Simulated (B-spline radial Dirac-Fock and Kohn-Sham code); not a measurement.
Atomic SCF run for Fr⁴⁺

ΔSCF core binding energies without Breit or QED terms, calculated with a radial B-spline solver. Keys: rel is the Hamiltonian (dirac, or spin-free x2c and nr, where L3 and M5 stand for the whole 2p and 3d shells), method is hf or an exchange,correlation pair (spin-unpolarised, also for the hole states), nuc the nuclear model, radius_factor scales its radius, rmax is the box in bohr, h the logarithmic mesh step, order the B-spline order, points the quadrature points per cell, c_factor scales the speed of light, and damp, ndamp, maxit and tol steer the iteration. The run stops when the commutator error falls below 10·tol·max(1, Z/10), or the numerical noise floor, and the energy has settled to about 1e-8 Ha; the virial ratio is −V/T.

Input (task.json):

```json
{"items": [{"Z": 87, "q": 4, "cfg": [[1, 0, 2], [2, 0, 2], [2, 1, 6], [3, 0, 2], [3, 1, 6], [3, 2, 10], [4, 0, 2], [4, 1, 6], [4, 2, 10], [4, 3, 14], [5, 0, 2], [5, 1, 6], [5, 2, 10], [6, 0, 2], [6, 1, 3]], "A": 223, "rrms": 5.6951, "do": "settings", "holes": ["K", "L3", "M5"],
  "settings": [{"rel": "dirac", "method": "hf", "nuc": "fermi", "radius_factor": 1.0, "rmax": 45.0, "h": 0.4, "order": 8, "points": 10, "c_factor": 1.0, "maxit": 60, "damp": 0.5, "ndamp": 3, "tol": 1e-08}]}]}
```

Command: `python xray2_run.py task.json out`

Ground-state iterations:

```
iter   energy (Ha)        error
   1   -24300.80617640  3.59e+00
   2   -24304.11422634  1.86e-01
   3   -24304.29746737  6.48e-02
   4   -24304.32006964  2.76e-02
   5   -24304.32391326  6.03e-03
   6   -24304.32414532  1.09e-03
   7   -24304.32414952  4.11e-04
   8   -24304.32415052  5.23e-05
   9   -24304.32415053  2.03e-06
  10   -24304.32415053  2.03e-07
```

The ground state converged in 10 iterations, with total energy -24304.32415 Ha, virial ratio 1.84038 and highest orbital energy -50.56 eV. ΔSCF binding energies: K (1s) 101780.1 eV, L3 (2p3/2) 15123.1 eV, M5 (3d5/2) 3050.7 eV.
